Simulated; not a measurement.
A set of 12 reactions (isomerisation), with CCSD(T)/CBS values in kJ/mol:

| reaction | ΔE |
| --- | --- |
| `BC(C)N=C=C` → `C=C=NB(C)C` | -234.6 |
| `CC1(Cl)C[SiH2]1` → `CC(C)[Si]Cl` | -134.7 |
| `[SiH3]C1=CC1` → `CC#C[SiH3]` | -111.6 |
| `c1cnoc1` → `C=C(O)C#N` | -54.1 |
| `CB(C)OC=O` → `CCBC(=O)O` | 159.3 |
| `C#CC(C)(F)Cl` → `FC#CCCCl` | 64.4 |
| `C[CH]([AlH2])[GeH3]` → `[AlH2][CH2][CH2][GeH3]` | 13.1 |
| `CB(S)C[SiH3]` → `CCBS[SiH3]` | 14.2 |
| `[CH3][GeH2]/[N]=C\O` → `[CH3][GeH]([NH2])[CH]=O` | 8.8 |
| `S[SiH2]C1=CC1` → `CC#CS[SiH3]` | -27.4 |
| `OC[NH][AlH2]` → `C[NH][AlH][OH]` | -192.2 |
| `C[O][SnH]([F])[Cl]` → `[OH][SnH]([F])[CH2]Cl` | 79.9 |

Calculated with an electronic-structure code (gas phase, PBE0-D4/def2-TZVP geometries, no zero-point term in ΔE). CCSD(T)/CBS adds triple-zeta CCSD(T) − MP2 to the extrapolated MP2 energy (def2 sets, frozen cores). Functionals use def2-TZVPP. B3LYP here is the variant with VWN-RPA as its local correlation; programs differ in this. Elements past krypton have def2 core potentials. For Ge, Sn outer-core shells are correlated without core-valence functions, which leaves a few kJ/mol of doubt a bond. Scalar relativity is left out up to krypton. Each species was taken in one conformer, which may not be the lowest.

Task: Give the mean, mean absolute and largest difference (level minus CCSD(T)/CBS, kJ/mol) for: r2SCAN-D4, B3LYP-D4, ωB97X-V, ωB97M-V, B2PLYP, PBE, r2SCAN, PBE0, B3LYP, MP2/def2-TZVPP, CCSD/def2-TZVPP, HF/def2-QZVPP, SCS-MP2/def2-QZVPP, MP2/CBS(def2). (An estimate is asked.)

Result: the program gave:
```json
{"level": "r2SCAN-D4", "mean": "4.4", "mean absolute": "7.6", "largest": "23.2"}
{"level": "B3LYP-D4", "mean": "-1.4", "mean absolute": "4.6", "largest": "-9.3"}
{"level": "ωB97X-V", "mean": "5.5", "mean absolute": "7.5", "largest": "21.4"}
{"level": "ωB97M-V", "mean": "1.8", "mean absolute": "4.3", "largest": "9.6"}
{"level": "B2PLYP", "mean": "-2.3", "mean absolute": "3.8", "largest": "-10.7"}
{"level": "PBE", "mean": "2.7", "mean absolute": "10.2", "largest": "29.1"}
{"level": "r2SCAN", "mean": "4.2", "mean absolute": "7.6", "largest": "23.0"}
{"level": "PBE0", "mean": "3.7", "mean absolute": "9.8", "largest": "27.6"}
{"level": "B3LYP", "mean": "-3.1", "mean absolute": "5.6", "largest": "-11.9"}
{"level": "MP2/def2-TZVPP", "mean": "0.2", "mean absolute": "3.3", "largest": "8.7"}
{"level": "CCSD/def2-TZVPP", "mean": "-1.4", "mean absolute": "3.3", "largest": "-11.2"}
{"level": "HF/def2-QZVPP", "mean": "-5.5", "mean absolute": "13.6", "largest": "-39.6"}
{"level": "SCS-MP2/def2-QZVPP", "mean": "-1.6", "mean absolute": "3.9", "largest": "-10.5"}
{"level": "MP2/CBS(def2)", "mean": "0.1", "mean absolute": "3.8", "largest": "10.7"}
```

The largest T1 diagnostic in the set is 0.016, for `c1cnoc1` (customary mark 0.02).

CCSD(T)/CBS is a level of theory with its own doubt, and the functionals carry their triple-zeta basis error, so these figures describe this set and don't rank the functionals.

Wall-clock times of runs on species here (8 to 14 atoms): PBE0-D4/def2-TZVPP single point (24 runs), 1.1 to 8.6 s each; r2SCAN-D4/def2-TZVPP single point (24 runs), 1.6 to 11 s each; B97M-V/def2-TZVPP single point (11 runs), 3.9 to 13 s each; wB97M-V/def2-TZVPP single point (24 runs), 3.7 to 25 s each; PBE0-D4/def2-TZVP relaxation (24 runs), 10 s to 5.6 min each; CCSD(T)/def2-TZVPP single point (24 runs), 35 s to 19 min each. They ran on 2 to 4 threads of various AMD EPYC, Arm Neoverse and Intel Xeon processors (where recorded). Some hosts were shared, and the program was a development build.
